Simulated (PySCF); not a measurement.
Bonds (- single, = double, # triple, : aromatic): C1#C2, C2-C3, C3#C4, C4-Si5, Si5-C6, C6#C7, Si5-Si8, Si8-N9. C1 carries H10; Si5 carries H11; C7 carries H12; Si8 carries H13, H14; N9 carries H15, H16. Stereochemistry as in C#CC#C[Si@@H](C#C)[SiH2]N. H14 is pro-R; H13 is pro-S.

Level of theory: geometry: GFN2-xTB, PBE0/pcSseg-1 with gauge-including orbitals, in PySCF 2.14.0 with density-fitted response routines (averaged over atoms made equivalent by symmetry, fast rotation or ring inversion, isolated molecule, one computed conformer, non-relativistic).

δ = σ(ref) − σ, references computed at the same level: ¹³C (σref 186.93) and ¹H (σref 31.72) and ²⁹Si (σref 349.16) vs TMS; ¹⁵N (σref 267.73) vs NH3.

| atoms | nucleus | count | Hirshfeld charge | δ (ppm) |
| --- | --- | --- | --- | --- |
| C2 | ¹³C | 1 | -0.03 | 74.4 |
| Si5 | ²⁹Si | 1 | 0.31 | -89.7 |
| C7 | ¹³C | 1 | -0.08 | ? |
| C1 | ¹³C | 1 | -0.07 | ? |
| H11 | ¹H | 1 | -0.06 | 4.91 |
| H15/H16 | ¹H | 2 | 0.12 | -0.20 |
| N9 | ¹⁵N | 1 | -0.32 | ? |
| H10 | ¹H | 1 | 0.10 | 1.40 |
| H14 | ¹H | 1 | -0.07 | 5.05 |
| C4 | ¹³C | 1 | -0.13 | 81.3 |
| C6 | ¹³C | 1 | -0.16 | 84.3 |
| H12 | ¹H | 1 | 0.10 | 2.07 |
| C3 | ¹³C | 1 | -0.03 | ? |
| Si8 | ²⁹Si | 1 | 0.30 | -45.8 |
| H13 | ¹H | 1 | -0.09 | ? |

Estimate the values marked ?.

Results:


- C7: 105.7 ppm, terminal alkyne carbon
- C3: 101.2 ppm, alkyne carbon; the triple bond shields along its axis, which puts it between sp3 and sp2 carbons
- C1: 74.6 ppm, terminal alkyne carbon; sp carbons lie upfield of alkene carbons because the cylindrical π system leaves one tensor component strongly shielded
- H13: 5.27 ppm, hydrogen on a silicon bonded to N, Si
- N9: -0.2 ppm, nitrogen bonded to Si, 2 H

The OH or NH signal is concentration- and solvent-dependent in practice; the value given is the gas-phase one. Shifts are as computed. Against solution values, carbons near 30 ppm lie about +3 ppm off and those near 130 ppm about +5 ppm. Of 1309 compounds with measured shifts, 239 miss one by over three times the rms of a fit or turn the order of signals round; such compounds aren't used in these exercises. Experimental scales use liquid or dissolved standards, which lie at an offset from isolated NH3 (liquid NH3: subtract about 20 ppm).

The PBE0/pcSseg-1 NMR shielding run behind this (16 atoms in its input) took 63 s of wall time on one thread of Arm Neoverse N1, with a peak memory of 0.9 GiB. The host was shared with other jobs, which can slow a run.
